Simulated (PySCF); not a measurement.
Predicted microwave data (PBE0-D3(BJ)/def2-SVP geometry optimisation, gas phase in PySCF 2.14.0) for one isomer of CH7Ge2NSi:

```
Rotational constants : A = 1827, B = 1031, C = 745.3 MHz
Dipole components    : |μa| = 1.44 D, |μb| = 3.56 D, |μc| = 1.03 D
Inertial defect      : -88.82 u·Å²
κ                    : -0.47
```

**Question.** Which structure is it? (One computed conformer of each.)
A. `[N:1]#[C:2][GeH2:3][GeH2:4][SiH3:5]` with C2–Ge3–Ge4–Si5 52°
B. `N#[C][Ge@H]([SiH3])[GeH3]`

**Answer.** B. It is N#[C][Ge@H]([SiH3])[GeH3], an asymmetric top, point group C1. The candidates at the same level (rigid rotor, commonest isotopes):

```tsv
SMILES	A (MHz)	B (MHz)	C (MHz)	μa (D)	μb (D)	μc (D)	Δ (u·Å²)	point group	rotor
N#[C][Ge@H]([SiH3])[GeH3]	1827	1031	745.3	1.44	3.56	1.03	-88.82	C1	asymmetric top
N#[C][GeH2][GeH2][SiH3]	2059	987.1	748.0	2.04	3.02	1.00	-81.73	C1	asymmetric top
```

`N#[C][GeH2][GeH2][SiH3]` has A 13 % too high. No structure here is proved a minimum.

Time and hardware: of two timed runs behind this (PBE0-D3(BJ)/def2-SVP geometry optimisation; inputs of 12 atoms), the shorter took 1.8 min of wall time and the longer 2.1 min, on one thread of AMD EPYC 7R43 or Arm Neoverse N1. The hosts were shared, so the times are rough.
